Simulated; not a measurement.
`C[Si](F)([SiH3])Cl` → `C[SiH](Cl)[SiH2]F`  (isomerisation)

Program: an electronic-structure code. Geometries: PBE0-D4/def2-TZVP. ΔE: electronic, gas phase. CBS: MP2 limit from def2 TZ/QZ plus the TZ coupled-cluster correction, frozen cores. Functionals use def2-TZVPP. B3LYP here is the variant with VWN-RPA as its local correlation; programs differ in this. One conformer a species, not always the lowest.

`C[Si](F)([SiH3])Cl`:

```xyz
11

C    -1.126   -0.387    1.305
Si   -0.627    0.031   -0.427
F    -1.450    1.325   -0.888
Si    1.654    0.431   -0.772
Cl   -1.190   -1.506   -1.673
H    -2.202   -0.569    1.353
H    -0.608   -1.286    1.646
H    -0.880    0.435    1.981
H     2.417   -0.791   -0.405
H     1.897    0.758   -2.200
H     2.113    1.560    0.081
```

`C[SiH](Cl)[SiH2]F`:

Cartesian coordinates in Å:
```
C 1.266 0.332 1.179
Si 0.500 -0.598 -0.240
Cl 0.008 -2.518 0.368
Si -1.544 0.296 -0.961
F -1.346 1.823 -1.427
H 0.575 0.396 2.022
H 2.179 -0.163 1.515
H 1.519 1.348 0.863
H 1.467 -0.733 -1.361
H -2.092 -0.468 -2.111
H -2.530 0.285 0.152
```

| level | ΔE (kJ/mol) |
| --- | --- |
| B3LYP-D4 | 24.3 |
| r2SCAN0-D4 | 26.5 |
| CAM-B3LYP-D4 | 24.8 |
| PBE | 25.2 |
| BLYP | 22.5 |
| r2SCANh | 26.9 |
| MP2/def2-TZVPP | 23.6 |
| SCS-MP2/def2-QZVPP | 20.8 |

Question: What does CCSD(T)/CBS give? (Best estimate.)

Answer: The calculation gave: +23.6 kJ/mol. The listed levels differ from it by 0.7, 2.9, 1.2, 1.6, -1.1, 3.3, 0.0, -2.8 kJ/mol.

Question: What do rigid-rotor, harmonic-oscillator terms from PBE0-D4/def2-TZVP frequencies (298.15 K, 1 bar) make of the CCSD(T)/CBS value? (An estimate is asked.)

Answer: Computed: ΔZPE = +2.3 kJ/mol, ΔH = +25.2 kJ/mol, ΔS = 3 J/(mol·K), ΔG = +24.2 kJ/mol. Modes under 50 cm⁻¹ make the entropy rough.

Largest T1 diagnostic among the species: 0.011.

Leaving LDA and LC-ωPBE aside and taking each functional with its dispersion term where it has one, the values, not all of them listed here, spread over 5.1 kJ/mol, from B2PLYP to B97M-V. LDA lies +5.2 kJ/mol from PBE without D4. In def2-TZVPP, CCSD(T) changes the Hartree–Fock value by +5.7 kJ/mol (the triples alone add +1.0 kJ/mol) and MP2 by +4.4 kJ/mol.

CCSD(T)/CBS has its own doubt, a few kJ/mol and more with outer-core shells, so smaller differences from it don't rank the levels.

Wall-clock times of runs on species here (11 atoms): LC-wPBE/def2-TZVPP single point (2 runs), 3.2 to 3.7 s each; CAM-B3LYP-D4/def2-TZVPP single point (2 runs), 4.8 to 6 s each; r2SCAN0-D4/def2-TZVPP single point (2 runs), 7.5 s each; B97M-V/def2-TZVPP single point (2 runs), 9.5 to 13 s each; PBE0-D4/def2-TZVP relaxation (2 runs), 37 to 38 s each; PBE0-D4/def2-TZVP vibrational analysis (2 runs), 3 to 3.8 min each. They ran on 4 threads of Arm Neoverse V1 or Intel Xeon Platinum 8375C. The hosts were shared, so the times are rough. The program was a development build.
